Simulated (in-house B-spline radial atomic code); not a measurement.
Successive ionisation energies of radon; each step leads to the configuration of the next row (after the last: [Ne] 3s2). Dirac energy differences include first-order Breit, QED and recoil terms. NIST's values go from ground level to ground level; the uncertainty of those that are theory runs from under 0.1 % in few-electron ions to several per cent in heavy many-electron ones. Computed with a B-spline radial code for spherical atoms: Dirac-Hartree-Fock, average of the configuration, finite nuclei.

```csv
ion,configuration,ionisation energy (eV),tabulated value (eV),computed minus tabulated (eV),highest orbital,largest mean radius (bohr)
Rn63+,[Ar] 3d5,7029.3,6964,65,3d5/2,0.16109
Rn64+,[Ar] 3d4,7195.1,7283,-88,3d5/2,0.1603
Rn65+,[Ar] 3d3,7362.5,7450,-88,3d5/2,0.15952
Rn66+,[Ar] 3d2,7531.4,7630,-99,3d5/2,0.15874
Rn67+,[Ar] 3d1,7702.0,7800,-98,3d5/2,0.15797
Rn68+,[Ne] 3s2 3p6,?,?,?,?,?
Rn69+,[Ne] 3s2 3p5,?,?,?,?,?
Rn70+,[Ne] 3s2 3p4,8810.4,8570,240,3p3/2,0.15578
Rn71+,[Ne] 3s2 3p3,?,?,?,?,?
Rn72+,[Ne] 3s2 3p2,9120.5,9610,-490,3p3/2,0.15443
Rn73+,[Ne] 3s2 3p1,9277.0,9780,-503,3p3/2,0.15377
```

(1) Fill in the row of Rn68+.

(2) Fill in the row of Rn69+.

(3) Fill in the row of Rn71+.

Where a p, d or f electron is removed, the computed value is a mean over both j, so it misses the tabulated one by a part of the spin-orbit splitting; averaging over terms and missing correlation add to the gap, relatively most at low charge.

Results:

(1) ionisation energy (eV): 8504.2; tabulated value (eV): 8260; computed minus tabulated (eV): 244; highest orbital: 3p3/2; largest mean radius (bohr): 0.15721.

(2) ionisation energy (eV): 8656.8; tabulated value (eV): 8410; computed minus tabulated (eV): 247; highest orbital: 3p3/2; largest mean radius (bohr): 0.15646.

(3) ionisation energy (eV): 8964.9; tabulated value (eV): 8710; computed minus tabulated (eV): 255; highest orbital: 3p3/2; largest mean radius (bohr): 0.1551.

Time and hardware: 12 timed runs behind this took 0.28 to 0.76 s of wall time each (median 0.46 s), on one thread (processor not recorded).
